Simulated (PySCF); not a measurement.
Isomers of C6H13N3Si, one GFN2-xTB conformer each. Single-point energies are computed at PBE0/pcSseg-1 (PySCF, gas phase, no added dispersion term), electronic only.

| SMILES | GFN2-xTB relative energy (kcal/mol) |
| --- | --- |
| Cn1cc([Si](C)(C)C)nn1 | 28.1 |
| CCc1cnn([SiH](C)C)n1 | 0.0 |
| CC[C@H](C)n1ncc([SiH3])n1 | 2.4 |

Conformers: `[CH3:1][CH2:2][c:3]1[cH:4][n:5][n:6]([SiH:7]([CH3:8])[CH3:9])[n:10]1` with C1–C2–C3–C4 78°, N5–N6–Si7–C8 94°; `[CH3:1][CH2:2][C@H:3]([CH3:4])[n:5]1[n:6][cH:7][c:8]([SiH3:9])[n:10]1` with C1–C2–C3–C4 -176°, C2–C3–N5–N6 -121°.

What does PBE0/pcSseg-1 give for the same structures?

```csv
SMILES,PBE0/pcSseg-1 E (Eh),PBE0/pcSseg-1 (kcal/mol),GFN2-xTB (kcal/mol),point group
CCc1cnn([SiH](C)C)n1,-689.58273,0.0,0.0,C1
Cn1cc([Si](C)(C)C)nn1,-689.56615,10.4,28.1,C1
CC[C@H](C)n1ncc([SiH3])n1,-689.53677,28.8,2.4,C1
```

Both levels put the same isomer lowest; measured from each level's own lowest isomer, the values differ by up to 26.4 kcal/mol (CC[C@H](C)n1ncc([SiH3])n1: 2.4 against 28.8). 

Which frontier levels, dipoles and rotational constants go with these structures?

```json
{"SMILES": "CCc1cnn([SiH](C)C)n1", "HOMO (eV, PBE0/pcSseg-1)": "-7.31", "LUMO (eV)": "0.00", "dipole (D)": "0.87", "A, B, C (MHz)": "2326, 620.9, 563.5"}
{"SMILES": "Cn1cc([Si](C)(C)C)nn1", "HOMO (eV, PBE0/pcSseg-1)": "-7.30", "LUMO (eV)": "0.01", "dipole (D)": "4.25", "A, B, C (MHz)": "2181, 642.8, 594.5"}
{"SMILES": "CC[C@H](C)n1ncc([SiH3])n1", "HOMO (eV, PBE0/pcSseg-1)": "-7.54", "LUMO (eV)": "-0.23", "dipole (D)": "1.00", "A, B, C (MHz)": "2000, 644.3, 630.3"}
```

Time and hardware: 3 timed runs behind this (PBE0/pcSseg-1 NMR shielding; inputs of 23 atoms) took 39 to 58 s of wall time each, on one thread of various AMD EPYC and Arm Neoverse processors. The hosts were shared with other jobs.
